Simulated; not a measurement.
Values are calculated unless marked as measured or tabulated.
Ra XXXIII, configuration [Kr] 4d10 4f10.

Level of theory: Dirac Kohn-Sham, LB94 model potential, spin-unpolarised, spherical densities, finite nucleus; open shells fill j = l - 1/2 first; Fermi nuclear charge, rms radius 5.7211 fm (a radial shooting solver on a logarithmic mesh with Libxc functionals).

Energy parts (hartree):
| part | energy |
|---|---|
| kinetic | 29485.8901 |
| electron-nucleus | -60603.5861 |
| Hartree | 6989.2480 |
(The LB94 potential has no energy functional, so no total or exchange-correlation energy is given.)

Orbitals (lengths in bohr, moments of r in powers of bohr; <r^-3> diverges for s and p1/2):
orbital  occ.  eigenvalue (hartree)  <r^-3>      <r^2>      <r>
1s1/2       2             -3869.865       -  0.0002957  0.01455
2s1/2       2             -743.2726       -   0.004382  0.06035
2p1/2       2             -718.2718       -   0.003039  0.04907
2p3/2       4             -604.3500   30280   0.004208  0.05877
3s1/2       2             -213.4587       -    0.02822   0.1567
3p1/2       2             -201.8943       -    0.02541   0.1474
3p3/2       4             -175.8587    7404    0.03149   0.1647
3d3/2       4             -156.9420    1314    0.02374   0.1423
3d5/2       6             -151.5230    1036    0.02537   0.1475
4s1/2       2             -79.33696       -     0.1280   0.3368
4p1/2       2             -74.16132       -     0.1273   0.3345
4p3/2       4             -67.15897    2018     0.1525   0.3669
4d3/2       4             -58.72783   341.5     0.1496   0.3611
4d5/2       6             -57.37169   263.5     0.1572   0.3704
4f5/2       6             -46.50304   67.00     0.1418   0.3506
4f7/2       4             -46.13305   63.29     0.1450   0.3548
5s1/2       0             -40.41255       -     0.4418   0.6295
5p1/2       0             -38.14380       -     0.4580   0.6397
5p3/2       0             -35.68954   731.6     0.5223   0.6834

The highest occupied level is 4f7/2 at -1255.3 eV. For comparison, the ionisation energy in NIST's Atomic Spectra Database is 1250 eV (theoretical). In exact Kohn-Sham theory the highest level is minus the ionisation energy, but local and semilocal functionals leave it too shallow, through self-interaction and a potential that decays too fast; potentials with the right tail come closer. The density falls to 0.001 e/bohr^3 at r = 1.13 bohr.

Beside tabulated values, note that spin-unpolarised runs miss the spin-polarisation part of the exchange energy of open shells.

Time and hardware: the calculation behind this took 0.15 s on one thread (processor not recorded).
